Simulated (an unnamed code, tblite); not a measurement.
Forces on Ti(fmdH)3 (C3H9N6Ti) at its r2SCAN-D4/def2-SVP geometry. Total charge 0; doublet.

The xTB rows come from tblite. No other spin state of charge 0 was run.

GFN1-xTB (tblite), largest force 1.14 eV/Å:

```xyz
19
positions Å, forces eV/Å
Ti    0.064    0.035    0.216   -0.044   -0.022   -0.145
N     0.370   -0.982   -1.629   -0.401    0.625    0.608
C    -0.657   -0.356   -2.184    0.038    0.021    0.110
N    -1.274    0.492   -1.376    0.715   -0.453    0.450
H     0.863   -1.657   -2.202   -0.170    0.027   -0.242
H    -0.971   -0.526   -3.235    0.096    0.051    0.321
H    -2.053    1.012   -1.761    0.013   -0.113   -0.274
N     1.955   -0.308    1.012   -0.700    0.747   -0.500
C     2.447    0.730    0.335    0.072   -0.472    0.011
N     1.548    1.543   -0.183   -0.459   -0.852    0.210
H     2.628   -0.966    1.388    0.215    0.194   -0.098
H     3.538    0.865    0.180   -0.341   -0.003    0.103
H     1.907    2.239   -0.829    0.208    0.033    0.173
N    -1.263   -1.387    1.140    0.423    0.831   -0.332
C    -1.806   -0.383    1.798   -0.095    0.459   -0.088
N    -1.119    0.760    1.764    0.382   -0.918   -0.553
H    -1.851   -2.206    1.026   -0.078    0.037    0.258
H    -2.792   -0.460    2.304    0.342    0.003   -0.105
H    -1.536    1.556    2.235   -0.217   -0.195    0.093
```

GFN2-xTB (tblite), largest force 1.07 eV/Å:

```
Ti -0.035 -0.017 -0.114
N -0.550 0.471 0.078
C 0.263 0.143 0.860
N 0.542 -0.473 -0.094
H -0.025 -0.074 -0.194
H 0.056 0.030 0.188
H -0.091 0.009 -0.187
N -0.014 0.863 -0.587
C -0.757 -0.752 0.072
N 0.039 -0.579 0.209
H 0.165 0.036 0.057
H -0.187 0.026 0.102
H 0.083 0.140 0.092
N 0.029 0.615 0.017
C 0.609 0.671 -0.569
N -0.230 -0.994 -0.218
H -0.008 -0.099 0.158
H 0.215 -0.011 -0.014
H -0.105 -0.004 0.143
```

r2SCAN-D4/def2-TZVP (unnamed code), largest force 0.35 eV/Å:

```
Ti -0.013 -0.006 -0.048
N -0.039 -0.068 -0.181
C -0.083 -0.044 -0.293
N -0.073 0.007 -0.181
H -0.154 0.186 0.126
H 0.098 0.053 0.330
H 0.212 -0.156 0.072
N 0.202 -0.026 0.077
C 0.278 0.041 -0.070
N 0.176 0.062 -0.020
H -0.165 0.199 -0.123
H -0.348 -0.046 0.039
H -0.067 -0.194 0.166
N -0.154 -0.050 0.096
C -0.266 -0.034 0.108
N -0.131 0.066 0.165
H 0.129 0.227 0.038
H 0.309 0.025 -0.171
H 0.089 -0.241 -0.130
```

Wall time with 19 atoms in the input: r2SCAN-D4/def2-TZVP single point in the unnamed code, 28 s on 4 threads, on Arm Neoverse V2. The hosts were shared, and the unnamed code was a development build.
